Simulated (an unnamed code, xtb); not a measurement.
One start relaxed at several levels (xtb for GFN2-xTB, else the unnamed code in def2-TZVP; the unnamed code runs restricted): Cu2Br2, start arrangement: linear.

```xyz
4

Cu    -0.4079    -0.8647    -0.9101
Cu     0.4079     0.8647     0.9101
Br    -1.1867    -2.5154    -2.6477
Br     1.1867     2.5154     2.6477
```
Charge 0, spin multiplicity 1.

The start has about D∞h symmetry, which a relaxation tends to keep; saddle points are then followed down their imaginary modes, and whether a run stops on one can hang on numerical noise. Bonds are judged by distance (1.2 times the sum of covalent radii, 1.32 for bridging hydrogen, 1.5 where pieces are held stiffly; atoms across a flat four-ring of two O, N, S or halogen bridges, and doubly bridged s-block atoms, are not joined).

```tsv
level	first stationary point	lowering from it (kcal/mol)	final structure	point group	Br–Cu bonds (Å)	lowest mode (cm⁻¹)	rough cost (core-s, shared machine)
GFN2-xTB	saddle of order 4, 64i, 64i, 23i, 23i cm⁻¹	40.5	planar, 4 bonds (2 Br with 2 neighbours, 2 Cu with 2 neighbours)	D2h	2.325	71	-
B3LYP (VWN5)-D3(BJ)	no bound minimum reached, the pieces drift apart	0.0	separated BrCu + BrCu (closest contact Cu···Cu 10.9 Å)	D∞h	2.226	-	400
```

B3LYP (VWN5)-D3(BJ): Another start of this set ends 51.4 kcal/mol lower at this level (planar, 4 bonds (2 Br with 2 neighbours, 2 Cu with 2 neighbours); D2h).
B3LYP (VWN5)-D3(BJ): Distances between the pieces and their soft modes are only loosely converged.
